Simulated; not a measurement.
Values are calculated unless marked as measured or tabulated.
Initial-state core-level shifts of the nobelium ion No2+ when its valence configuration changes from [Rn] 5f14. Level of theory: Dirac Kohn-Sham, LDA (Slater exchange, Perdew-Wang correlation), spin-unpolarised, spherical densities, point nucleus; open shells are shared between the two j in proportion to 2j + 1 (a radial shooting solver on a logarithmic mesh with Libxc functionals). Shifts are changes of the shell-averaged eigenvalues in eV (positive: less bound).

valence,4d,5p,5d,6p
5f12 7p2,-19.520,-19.092,-18.624,-12.838
5f13 7p1,-9.450,-9.292,-9.092,-6.432
5f11 7p3,-30.134,-29.314,-28.514,-19.213
5f12 7s0.5 7p1.5,-18.714,-18.287,-17.820,-12.077
5f11 6d1 7p2,-26.544,-25.739,-24.934,-15.974
5f11 7s1.5 7p1.5,-27.766,-26.955,-26.159,-17.014
5f12 6d2,-12.762,-12.320,-11.824,-6.462
5f13.5 6d0.5,-3.061,-2.983,-2.879,-1.656
5f10.5 6d1 7s0.5 7p2,-31.179,-30.143,-29.154,-18.409

Run times: 10 timed runs behind this took 0.24 to 0.27 s of wall time each (median 0.26 s), on one thread (processor not recorded).
